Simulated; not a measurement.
Caution: the unrestricted state is spin-contaminated.  The multiplicity was assumed; other spin states weren't computed.

B3LYP has the VWN-RPA correlation part, as in Gaussian. 

# Mn@Si12 (charge 0, multiplicity 2)

Computed with B3LYP-D3(BJ)/def2-TZVP // r2SCAN-D4/def2-SVP.

* **highest occupied spin orbital**: -5.98 eV
* **dipole moment**: 0.00 D
* **charge on the central atom (Mulliken)**: 0.34 e
* **total energy**: -125862.75 eV
* **cost**: very roughly 16 core-minutes

Bonded distances (Å): Mn1–Si2 2.549, Mn1–Si3 2.677, Mn1–Si4 2.549, Mn1–Si5 2.679, Mn1–Si6 2.550, Mn1–Si7 2.679, Mn1–Si8 2.680, Mn1–Si9 2.550, Mn1–Si10 2.679, Mn1–Si11 2.549, Mn1–Si12 2.677, Mn1–Si13 2.548, Si2–Si3 2.333, Si2–Si7 2.333, Si2–Si8 2.374, Si3–Si4 2.333, Si3–Si9 2.374, Si4–Si5 2.333, Si4–Si10 2.374, Si5–Si6 2.333, Si5–Si11 2.374, Si6–Si7 2.333, Si6–Si12 2.374, Si7–Si13 2.374, Si8–Si9 2.333, Si8–Si13 2.333, Si9–Si10 2.333, Si10–Si11 2.333, Si11–Si12 2.333, Si12–Si13 2.333. Bond angles (°): Si2–Mn1–Si3 53.0, Si2–Mn1–Si4 101.5, Si2–Mn1–Si5 126.1, Si2–Mn1–Si6 101.4, Si2–Mn1–Si7 52.9, Si2–Mn1–Si8 53.9, Si2–Mn1–Si9 78.6, Si2–Mn1–Si10 127.1, Si2–Mn1–Si11 180.0, Si2–Mn1–Si12 127.0, Si2–Mn1–Si13 78.5, Si3–Mn1–Si4 53.0, Si3–Mn1–Si5 100.6, Si3–Mn1–Si6 126.1, Si3–Mn1–Si7 100.6, Si3–Mn1–Si8 79.4, Si3–Mn1–Si9 53.9, Si3–Mn1–Si10 79.4, Si3–Mn1–Si11 127.1, Si3–Mn1–Si12 180.0, Si3–Mn1–Si13 127.0, Si4–Mn1–Si5 52.9, Si4–Mn1–Si6 101.4, Si4–Mn1–Si7 126.1, Si4–Mn1–Si8 127.1, Si4–Mn1–Si9 78.6, Si4–Mn1–Si10 53.9, Si4–Mn1–Si11 78.5, Si4–Mn1–Si12 127.1, Si4–Mn1–Si13 180.0, Si5–Mn1–Si6 52.9, Si5–Mn1–Si7 100.6, Si5–Mn1–Si8 180.0, Si5–Mn1–Si9 127.1, Si5–Mn1–Si10 79.4, Si5–Mn1–Si11 53.9, Si5–Mn1–Si12 79.4, Si5–Mn1–Si13 127.1, Si6–Mn1–Si7 52.9, Si6–Mn1–Si8 127.1, Si6–Mn1–Si9 180.0, Si6–Mn1–Si10 127.1, Si6–Mn1–Si11 78.6, Si6–Mn1–Si12 53.9, Si6–Mn1–Si13 78.6, Si7–Mn1–Si8 79.4, Si7–Mn1–Si9 127.1, Si7–Mn1–Si10 180.0, Si7–Mn1–Si11 127.1, Si7–Mn1–Si12 79.4, Si7–Mn1–Si13 53.9, Si8–Mn1–Si9 52.9, Si8–Mn1–Si10 100.6, Si8–Mn1–Si11 126.1, Si8–Mn1–Si12 100.6, Si8–Mn1–Si13 52.9, Si9–Mn1–Si10 52.9, Si9–Mn1–Si11 101.4, Si9–Mn1–Si12 126.1, Si9–Mn1–Si13 101.4, Si10–Mn1–Si11 52.9, Si10–Mn1–Si12 100.6, Si10–Mn1–Si13 126.1, Si11–Mn1–Si12 53.0, Si11–Mn1–Si13 101.5, Si12–Mn1–Si13 53.0, Mn1–Si2–Si3 66.4, Mn1–Si2–Si7 66.4, Mn1–Si2–Si8 65.9, Si3–Si2–Si7 124.2, Si3–Si2–Si8 93.2, Si7–Si2–Si8 93.3, Mn1–Si3–Si2 60.7, Mn1–Si3–Si4 60.7, Mn1–Si3–Si9 60.3, Si2–Si3–Si4 115.6, Si2–Si3–Si9 86.6, Si4–Si3–Si9 86.6, Mn1–Si4–Si3 66.4, Mn1–Si4–Si5 66.4, Mn1–Si4–Si10 65.8, Si3–Si4–Si5 124.2, Si3–Si4–Si10 93.2, Si5–Si4–Si10 93.3, Mn1–Si5–Si4 60.7, Mn1–Si5–Si6 60.7, Mn1–Si5–Si11 60.2, Si4–Si5–Si6 115.6, Si4–Si5–Si11 86.5, Si6–Si5–Si11 86.6, Mn1–Si6–Si5 66.4, Mn1–Si6–Si7 66.4, Mn1–Si6–Si12 65.8, Si5–Si6–Si7 124.2, Si5–Si6–Si12 93.2, Si7–Si6–Si12 93.2, Mn1–Si7–Si2 60.7, Mn1–Si7–Si6 60.7, Mn1–Si7–Si13 60.2, Si2–Si7–Si6 115.6, Si2–Si7–Si13 86.5, Si6–Si7–Si13 86.6, Mn1–Si8–Si2 60.2, Mn1–Si8–Si9 60.7, Mn1–Si8–Si13 60.7, Si2–Si8–Si9 86.6, Si2–Si8–Si13 86.5, Si9–Si8–Si13 115.5, Mn1–Si9–Si3 65.8, Mn1–Si9–Si8 66.4, Mn1–Si9–Si10 66.4, Si3–Si9–Si8 93.2, Si3–Si9–Si10 93.2, Si8–Si9–Si10 124.2, Mn1–Si10–Si4 60.2, Mn1–Si10–Si9 60.7, Mn1–Si10–Si11 60.7, Si4–Si10–Si9 86.6, Si4–Si10–Si11 86.5, Si9–Si10–Si11 115.6, Mn1–Si11–Si5 65.8, Mn1–Si11–Si10 66.4, Mn1–Si11–Si12 66.4, Si5–Si11–Si10 93.3, Si5–Si11–Si12 93.2, Si10–Si11–Si12 124.2, Mn1–Si12–Si6 60.3, Mn1–Si12–Si11 60.7, Mn1–Si12–Si13 60.7, Si6–Si12–Si11 86.6, Si6–Si12–Si13 86.6, Si11–Si12–Si13 115.6, Mn1–Si13–Si7 65.8, Mn1–Si13–Si8 66.4, Mn1–Si13–Si12 66.4, Si7–Si13–Si8 93.3, Si7–Si13–Si12 93.2, Si8–Si13–Si12 124.2.
Charge 0, spin multiplicity 2.
